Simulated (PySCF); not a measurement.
Removing the step error of a finite difference

System: H9Si4, charge +1, singlet, at a GFN2-xTB geometry (a state made from the parent by changing its charge), atoms displaced at random by about 0.03 Å a coordinate. Level: B3LYP/STO-3G, gradient (PySCF). Sums are taken with unrounded values, so a last digit can differ.

Central differences of the energy along y of atom 6 gave a gradient component of 0.002858 Eh/bohr at step 0.05 and 0.002795 Eh/bohr at step 0.2 (atomic units).

Question: Extrapolate to zero step.

Answer: The leading error of a symmetric difference goes as h², so A(h) = A0 + c h². Then c = (0.002795 - (0.002858))/(0.2² - 0.05²) = -0.00168 (atomic units) and A0 = 0.002858 - c × 0.05² = 0.002862 Eh/bohr. The analytic value from the same program and level (with grid response) is 0.002862 Eh/bohr: the smaller step missed it by -0.000004, the extrapolation by 0.000000.
